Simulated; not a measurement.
Reactions of CH₆F₂GeSi (`C[Si](F)(F)[GeH3]`).

Gas-phase electronic energies from the program, PBE0-D4/def2-TZVP geometries. CBS: MP2 limit from def2 TZ/QZ plus the TZ coupled-cluster correction, frozen cores. Functionals use def2-TZVPP. Elements past krypton have def2 core potentials. For Br, Ge, I, In outer-core shells are correlated without core-valence functions, which leaves a few kJ/mol of doubt a bond. Scalar relativity is left out up to krypton. One conformer a species, not always the lowest. Close contacts that the SMILES don't draw, and that count in the energies: Cl···B 2.13 Å in `BC(C)Cl`.

| reaction | CCSD(T)/CBS(def2) (kcal/mol) |
| --- | --- |
| `C[Si](F)(F)[GeH3]` + `BC(C)Cl` → `B[CH](Cl)[GeH3]` + `C[Si](C)(F)F` | -7.6 |
| `C[Si](F)(F)[GeH3]` + `BC(F)[SiH3]` → `C[Si](F)(F)[SiH3]` + `B[CH](F)[GeH3]` | ? |
| `C[Si](F)(F)[GeH3]` + `F[SiH](F)S` → `F[SiH](F)[S][GeH3]` + `C[SiH](F)F` | -11.8 |
| `C[Si](F)(F)[GeH3]` + `NC[SiH2]F` → `NC[SiH2][GeH3]` + `C[Si](F)(F)F` | -9.5 |
| `C[Si](F)(F)[GeH3]` + `C[CH](Cl)[GeH3]` → `C[SiH](F)[GeH3]` + `FC[CH](Cl)[GeH3]` | ? |
| `C[Si](F)(F)[GeH3]` + `[Cl][InH][Cl]` → `[Cl][InH][GeH3]` + `C[Si](F)(F)Cl` | -10.5 |
| `C[Si](F)(F)[GeH3]` + `COB(O)Br` → `COB(Br)OC` + `F[SiH](F)[GeH3]` | ? |
| `C[Si](F)(F)[GeH3]` + `OCBCl` → `ClBC[O][GeH3]` + `C[SiH](F)F` | -2.0 |
| `C[Si](F)(F)[GeH3]` + `CCOC#N` → `CC[O][GeH3]` + `C[Si](F)(F)C#N` | -30.0 |
| `C[Si](F)(F)[GeH3]` + `[CH3][AlH][I]` → `C[Si](F)(F)I` + `[CH3][AlH][GeH3]` | 13.1 |

(1) Fill in the missing values. (Best estimate.)

Largest T1 diagnostic: 0.013, for `CCOC#N`.

Results:

(1) The calculation gave: `C[Si](F)(F)[GeH3]` + `BC(F)[SiH3]` → `C[Si](F)(F)[SiH3]` + `B[CH](F)[GeH3]`: +4.6 kcal/mol; `C[Si](F)(F)[GeH3]` + `C[CH](Cl)[GeH3]` → `C[SiH](F)[GeH3]` + `FC[CH](Cl)[GeH3]`: +58.0 kcal/mol; `C[Si](F)(F)[GeH3]` + `COB(O)Br` → `COB(Br)OC` + `F[SiH](F)[GeH3]`: +26.4 kcal/mol.

Wall-clock times of runs on species here (4 to 13 atoms): PBE0-D4/def2-TZVPP single point (30 runs), 1.2 to 6.5 s each on 2 to 4 threads, plus one NVIDIA H100 GPU for one of the runs; PBE0-D4/def2-TZVP vibrational analysis (22 runs), 38 s to 4.3 min each on 2 to 4 threads, plus one NVIDIA H100 GPU for one of the runs. They ran on various AMD EPYC, Arm Neoverse and Intel Xeon processors (where recorded). Some hosts and some GPUs were shared with other jobs. The program was a development build.
